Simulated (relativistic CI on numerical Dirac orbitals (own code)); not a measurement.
# What each ingredient does to the levels of Rf¹⁰³⁺

Base calculation: Dirac-Coulomb-Breit CI, separate exchange-only KLI orbitals for each configuration, model QED (radiative potential, 1s self-energy scaled to tabulated hydrogen-like ionisation energies).

Configurations in the expansion: 1s, 2s, 2p, 3s, 3p, 3d, 4s, 4p, 4d, 4f, 5s, 5p, 5d, 5f, 5g, 6s, 6p, 6d. Levels of other configurations are missing.

Variants: (1) QED terms removed; (2) non-relativistic limit. Shifts of the energy above 1s 2S_1/2, in eV, for the lowest level and the first level of each name with at least 55 % of one term (blank where a level changes its place among those of its configuration and J or its character, or is not in the variant):

| Level | Base | Δ(1) | Δ(2) |
| --- | --- | --- | --- |
| 1s 2S_1/2 | 0 | 0 | 0 |
| 2p 2P°_1/2 | 130495 | +385 | -20152 |
| 2s 2S_1/2 | 130679 | +326 | -20333 |
| 2p 2P°_3/2 | 138941 | +390 | -28598 |
| 3p 2P°_1/2 | 157423 | +404 | -26642 |
| 3s 2S_1/2 | 157477 | +386 | -26695 |
| 3d 2D_3/2 | 159938 | +410 | -29156 |
| 3p 2P°_3/2 | 159943 | +404 | -29162 |
| 3d 2D_5/2 | 160520 | +409 | -29738 |
| 4p 2P°_1/2 | 166453 | +408 | -28518 |
| 4s 2S_1/2 | 166475 | +400 | -28539 |
| 4d 2D_3/2 | 167494 | +410 | -29559 |
| 4p 2P°_3/2 | 167497 | +408 | -29562 |
| 4f 2F°_5/2 | 167742 | +410 | -29807 |
| 4d 2D_5/2 | 167743 | +409 | -29808 |
| 4f 2F°_7/2 | 167858 | +410 | -29923 |
| 5p 2P°_1/2 | 170474 | +409 | -29227 |
| 5s 2S_1/2 | 170485 | +405 | -29238 |
| 5d 2D_3/2 | 170998 | +410 | -29751 |
| 5p 2P°_3/2 | 170999 | +409 | -29753 |
| 5f 2F°_5/2 | 171125 | +410 | -29879 |
| 5d 2D_5/2 | 171125 | +410 | -29879 |

Cost: 3 timed runs behind this took 0.22 to 1.5 s of wall time each, on one thread (processor not recorded).
